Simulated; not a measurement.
`N=CB[SiH3]` at its PBE0-D4/def2-TZVP geometry, where that method's forces vanish. Charge 0, multiplicity 1.

```xyz
10

N     1.8655   -1.2802    0.7210
C     0.6081   -1.1540    0.5439
B     0.1706   -0.2759   -0.6636
Si   -1.0693    1.3032   -0.4541
H     2.0775   -1.7282    1.6149
H    -0.1239   -1.5282    1.2761
H     0.6299   -0.5091   -1.7420
H    -1.6294    1.4582    0.9166
H    -0.3236    2.5456   -0.8018
H    -2.2054    1.1688   -1.4111
```

(1) What forces (eV/Å) does PBE-D4/def2-TZVPP give on these atoms? (Best estimate.)

## Answers

(1) The program gave:
```
N1   0.805  0.054 -0.221
C2  -0.694  0.128 -0.241
B3  -0.038  0.029  0.066
Si4  0.088 -0.127  0.042
H5   0.108 -0.136  0.340
H6  -0.214 -0.087  0.167
H7   0.050 -0.015 -0.130
H8  -0.061  0.028  0.130
H9   0.068  0.133 -0.045
H10 -0.113 -0.006 -0.108
```

Wall-clock times of runs on this molecule (10 atoms): PBE0-D4/def2-TZVPP single point, 5.5 s; PBE0-D4/def2-TZVP vibrational analysis, 4 min. They ran on 2 threads of Arm Neoverse N1. The hosts were shared, and the program was a development build.
